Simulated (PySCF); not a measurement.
A series of related molecules.

All values: CAM-B3LYP/def2-SVPD (PySCF) at PBE0-D3(BJ)/def2-SVP geometries, gas phase, one conformer each. Core orbitals are frozen in the response; Δα² is half the sum of the squared differences of the principal polarisabilities.

(1) Rank by vertical ionisation energy (ΔSCF), lowest first.
A. `O1[SiH2]O[SiH](C(Cl)(Cl)Cl)O[SiH2]1`
B. `N(=C\[SiH]1O[SiH2]O[SiH2]O1)/C`
C. `CC(=S)[SiH]1O[SiH2]O[SiH2]O1`
D. `N#C[SiH]1O[SiH2]O[SiH2]O1`
E. `B[SiH]1O[SiH2]O[SiH2]O1`

(2) Rank by HOMO energy, highest first.
A. `CC(=S)[SiH]1O[SiH2]O[SiH2]O1`
B. `C/N=C/[SiH]1O[SiH2]O[SiH2]O1`
C. `N#C[SiH]1O[SiH2]O[SiH2]O1`
D. `[SiH]1(B)O[SiH2]O[SiH2]O1`
E. `ClC(Cl)(Cl)[SiH]1O[SiH2]O[SiH2]O1`

(3) Rank by polarisability anisotropy Δα, highest first.
A. `[BH2:1][SiH:2]1[O:3][SiH2:4][O:5][SiH2:6][O:7]1` with H–B1–Si2–O3 -54° and 127°
B. `[N:1]#[C:2][SiH:3]1[O:4][SiH2:5][O:6][SiH2:7][O:8]1` with C2–Si3–O4–Si5 97°, Si3–O4–Si5–O6 11°, O4–Si5–O6–Si7 1°, Si5–O6–Si7–O8 -1°
C. `[CH3:1][C:2](=[S:3])[SiH:4]1[O:5][SiH2:6][O:7][SiH2:8][O:9]1` with C1–C2–Si4–O5 122°, C2–Si4–O5–Si6 85°, Si4–O5–Si6–O7 21°, O5–Si6–O7–Si8 -10°, Si6–O7–Si8–O9 10°
D. `[CH3:1]/[N:2]=[CH:3]/[SiH:4]1[O:5][SiH2:6][O:7][SiH2:8][O:9]1` with N2–C3–Si4–O5 120°
E. `[Cl:1][C:2]([Cl:3])([Cl:4])[SiH:5]1[O:6][SiH2:7][O:8][SiH2:9][O:10]1` with C2–Si5–O6–Si7 92°, Si5–O6–Si7–O8 13°, O6–Si7–O8–Si9 1°, Si7–O8–Si9–O10 -1°

Answers

(1) C (8.68 eV), B (9.48 eV), E (10.02 eV), A (10.44 eV), D (11.19 eV).

(2) A (-7.99 eV), B (-8.73 eV), D (-9.27 eV), E (-9.81 eV), C (-10.38 eV).

(3) D (5.37 Å³), C (3.30 Å³), E (2.65 Å³), B (2.22 Å³), A (1.59 Å³).

All values together:

| SMILES | formula | μ (D) | HOMO (eV) | LUMO (eV) | α (Å³) | Δα (Å³) | electrons | α per electron (Å³) | ΔSCF removal energy (eV) |
| --- | --- | --- | --- | --- | --- | --- | --- | --- | --- |
| CC(=S)[SiH]1O[SiH2]O[SiH2]O1 | C2H8O3SSi3 | 2.06 | -7.99 | -1.60 | 17.61 | 3.30 | 102 | 0.173 | 8.68 |
| C/N=C/[SiH]1O[SiH2]O[SiH2]O1 | C2H9NO3Si3 | 1.49 | -8.73 | 0.09 | 16.35 | 5.37 | 94 | 0.174 | 9.48 |
| B[SiH]1O[SiH2]O[SiH2]O1 | BH7O3Si3 | 0.52 | -9.27 | -1.53 | 13.50 | 1.59 | 78 | 0.173 | 10.02 |
| N#C[SiH]1O[SiH2]O[SiH2]O1 | CH5NO3Si3 | 3.53 | -10.38 | 0.17 | 13.07 | 2.22 | 84 | 0.156 | 11.19 |
| ClC(Cl)(Cl)[SiH]1O[SiH2]O[SiH2]O1 | CH5Cl3O3Si3 | 1.27 | -9.81 | 0.09 | 18.71 | 2.65 | 128 | 0.146 | 10.44 |

Conformers: `[CH3:1][C:2](=[S:3])[SiH:4]1[O:5][SiH2:6][O:7][SiH2:8][O:9]1` with C1–C2–Si4–O5 122°, C2–Si4–O5–Si6 85°, Si4–O5–Si6–O7 21°, O5–Si6–O7–Si8 -10°, Si6–O7–Si8–O9 10°; `[CH3:1]/[N:2]=[CH:3]/[SiH:4]1[O:5][SiH2:6][O:7][SiH2:8][O:9]1` with N2–C3–Si4–O5 120°; `[BH2:1][SiH:2]1[O:3][SiH2:4][O:5][SiH2:6][O:7]1` with H–B1–Si2–O3 -54° and 127°; `[N:1]#[C:2][SiH:3]1[O:4][SiH2:5][O:6][SiH2:7][O:8]1` with C2–Si3–O4–Si5 97°, Si3–O4–Si5–O6 11°, O4–Si5–O6–Si7 1°, Si5–O6–Si7–O8 -1°; `[Cl:1][C:2]([Cl:3])([Cl:4])[SiH:5]1[O:6][SiH2:7][O:8][SiH2:9][O:10]1` with C2–Si5–O6–Si7 92°, Si5–O6–Si7–O8 13°, O6–Si7–O8–Si9 1°, Si7–O8–Si9–O10 -1°.

Question: By how much does the ΔSCF value exceed −ε(HOMO) over the species that have both?

Answer: By 0.63 to 0.81 eV, 0.73 eV on average, over 5 species.

Run times: 5 timed runs behind this (TDDFT CAM-B3LYP/def2-SVPD; inputs of 13 to 18 atoms) needed 3.1 to 11 min of wall time each (median 10 min), on one thread of various Arm Neoverse and Intel Xeon processors. The hosts were shared, so the times are rough.
